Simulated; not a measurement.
Reactions of CH5ClOSn, SMILES `O[CH2][SnH2][Cl]`.

Gas-phase electronic energies from the program, PBE0-D4/def2-TZVP geometries. CBS: MP2 limit from def2 TZ/QZ plus the TZ coupled-cluster correction, frozen cores. This one scheme is used for every species. DFT in def2-TZVPP. Elements past krypton have def2 core potentials. For Sn outer-core shells are correlated without core-valence functions, which leaves a few kJ/mol of doubt a bond. One conformer a species, not always the lowest.

```
                                                      reaction  PBE-D4 (kJ/mol)  HF/CBS(def2) (kJ/mol)  CCSD(T)/CBS(def2) (kJ/mol)
         `O[CH2][SnH2][Cl]` + `NBCl` → `OCNBCl` + `[Cl][SnH3]`               17                      9                          22
     `O[CH2][SnH2][Cl]` + `CC(O)F` → `CC(F)OCO` + `[Cl][SnH3]`                7                     -9                          12
`O[CH2][SnH2][Cl]` + `NC(=O)S` → `[SH][SnH2][Cl]` + `NC(=O)CO`             -106                   -132                        -115
        `O[CH2][SnH2][Cl]` + `C#C` → `C#[C][SnH2][Cl]` + CH₃OH              -37                    -57                         -43
```

Largest T1 diagnostic: 0.015, for `NC(=O)S`.

Wall times of runs on species here: PBE0-D4/def2-TZVP vibrational analysis (7 runs), 6 s to 3.9 min each. They ran on 2 threads of Arm Neoverse V2 or Intel Xeon at 2.5 GHz (where recorded). Some shared hosts; development build.
